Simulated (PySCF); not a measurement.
## Nonlinear optical response: 4-mercaptobutyric acid (SMILES C(C(=O)O)CCS)

Molfile (atoms numbered from 1):
```
C4H8O2S
     RDKit          3D

 15 14  0  0  0  0  0  0  0  0999 V2000
   -1.9087    0.7545    0.5741 O   0  0  0  0  0  0  0  0  0  0  0  0
   -1.6949    0.1059   -0.4185 C   0  0  0  0  0  0  0  0  0  0  0  0
   -2.5690    0.0357   -1.4302 O   0  0  0  0  0  0  0  0  0  0  0  0
   -0.4591   -0.7062   -0.6896 C   0  0  0  0  0  0  0  0  0  0  0  0
    0.5458   -0.6815    0.4482 C   0  0  0  0  0  0  0  0  0  0  0  0
    1.2291    0.6641    0.6542 C   0  0  0  0  0  0  0  0  0  0  0  0
    2.1463    1.2911   -0.7881 S   0  0  0  0  0  0  0  0  0  0  0  0
   -3.3251    0.5879   -1.1778 H   0  0  0  0  0  0  0  0  0  0  0  0
   -0.7832   -1.7325   -0.9251 H   0  0  0  0  0  0  0  0  0  0  0  0
   -0.0021   -0.3163   -1.6157 H   0  0  0  0  0  0  0  0  0  0  0  0
    1.3092   -1.4556    0.2644 H   0  0  0  0  0  0  0  0  0  0  0  0
    0.0406   -0.9521    1.3903 H   0  0  0  0  0  0  0  0  0  0  0  0
    0.4757    1.4376    0.8647 H   0  0  0  0  0  0  0  0  0  0  0  0
    1.9034    0.6270    1.5224 H   0  0  0  0  0  0  0  0  0  0  0  0
    3.0715    0.3064   -0.8291 H   0  0  0  0  0  0  0  0  0  0  0  0
  1  2  2  0
  2  3  1  0
  2  4  1  0
  4  5  1  0
  5  6  1  0
  6  7  1  0
  3  8  1  0
  4  9  1  0
  4 10  1  0
  5 11  1  0
  5 12  1  0
  6 13  1  0
  6 14  1  0
  7 15  1  0
M  END
```

Theory: quadratic response CAM-B3LYP/aug-cc-pVDZ first hyperpolarisability, Taylor convention, gas phase (PySCF 2.14.0). Geometry: PBE0-D3(BJ)/def2-SVP.

Task: Give β for the processes computed.

Result: In 10⁻³⁰ esu, Taylor convention; the vector part is βᵢ = ⅓ Σⱼ (βᵢⱼⱼ + βⱼᵢⱼ + βⱼⱼᵢ); β∥ is 3/5 of the vector part along the dipole, the dipole points from − to +:
| process | λ (nm) | β vector norm | β∥ | β HRS | depolarisation ratio |
| --- | --- | --- | --- | --- | --- |
| static β(0;0,0) | ∞ | 0.80 | 0.19 | 0.38 | 3.47 |
| second harmonic β(−2ω;ω,ω) | 1907 | 0.83 | 0.21 | 0.40 | 3.44 |
| Pockels β(−ω;ω,0) | 1907 | 0.81 | 0.20 | – | – |
| second harmonic β(−2ω;ω,ω) | 1064 | 0.92 | 0.23 | 0.44 | 3.38 |
| Pockels β(−ω;ω,0) | 1064 | 0.84 | 0.21 | – | – |

Task: Which lowest excitations, dipole and polarisabilities go with it?

Result: S1 5.44 eV (f = 0.011); S2 5.94 eV (f = 0.001); S3 6.09 eV (f = 0.026); dipole 1.97 D; isotropic α 77.3 au static, 77.4 au at 1907 nm, 77.9 au at 1064 nm, 78.0 au at 953.5 nm, 79.8 au at 532 nm.

The PySCF run behind this (15 atoms in its input) needed 55 s of wall time on one thread of Arm Neoverse V2, with a peak memory of 0.94 GiB. The host was shared with other jobs.
